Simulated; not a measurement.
The numbers below are computed, except where a source is named.
Species: Fm64+. Configuration: [Kr]. Level of theory: scalar-relativistic Kohn-Sham, PBE, spin-unpolarised, spherical densities, point nucleus (a radial shooting solver on a logarithmic mesh with Libxc functionals).

Normalised radial functions P(r) = r R(r), r in bohr:

```
   r/bohr * 2s, o 2p, + 3d (the largest magnitude, 4.58, reaches the edge; | marks zero, & curves that meet)
 0.001142                             &         *
 0.001287                             &         *
 0.001452                             +o         *
 0.001637                             +o          *
 0.001831                             +o          *
 0.002064                             +o           *
 0.002327                             +o           *
 0.002624                             +o            *
 0.002935                             + o           *
 0.003309                             + o            *
 0.003731                             + o            *
 0.004207                             +  o           *
 0.004705                             +  o           *
 0.005305                             +   o          *
 0.005981                             +    o        *
 0.006744                             +     o       *
 0.007604                             +      o     *
 0.008505                             +       o  *
 0.009589                             +        &
  0.01081                             +      *   o
  0.01219                             |+  *       o
  0.01363                             |&            o
  0.01537                           * |+              o
  0.01733                       *     |+                o
  0.01954                   *         | +                o
  0.02186               *             | +                  o
  0.02465            *                |  +                   o
  0.02779        *                    |   +                   o
  0.03133     *                       |    +                   o
  0.03505   *                         |     +                   o
  0.03951  *                          |      +                  o
  0.04455  *                          |        +               o
  0.05023   *                         |         +             o
  0.05618     *                       |           +         o
  0.06335        *                    |             +    o
  0.07142           *                 |              +o
  0.08053               *             |            o  +
   0.0908                   *         |         o      +
   0.1016                      *      |       o         +
   0.1145                        *    |    o           +
   0.1291                          *  |  o            +
   0.1456                           * | o           +
   0.1628                            *|o          +
   0.1836                             *o        +
    0.207                             &       +
   0.2334                             &    +
    0.261                             &   +
   0.2943                             & +
   0.3318                             &+
   0.3741                             &+
   0.4185                             &
   0.4718                             &
    0.532                             &
   0.5998                             &
   0.6709                             &
   0.7564                             &
   0.8529                             &
```

2s: eigenvalue -31561 eV, 1 radial node at r = 0.0143 bohr, <r> = 0.0502 bohr, 90 % of the charge inside 0.0787 bohr. 2p: eigenvalue -26077 eV, 0 radial nodes, <r> = 0.0480 bohr, 90 % of the charge inside 0.0788 bohr. 3d: eigenvalue -8333.6 eV, 0 radial nodes, <r> = 0.122 bohr, 90 % of the charge inside 0.187 bohr.

The calculation behind this needed 0.14 s on one thread (processor not recorded).
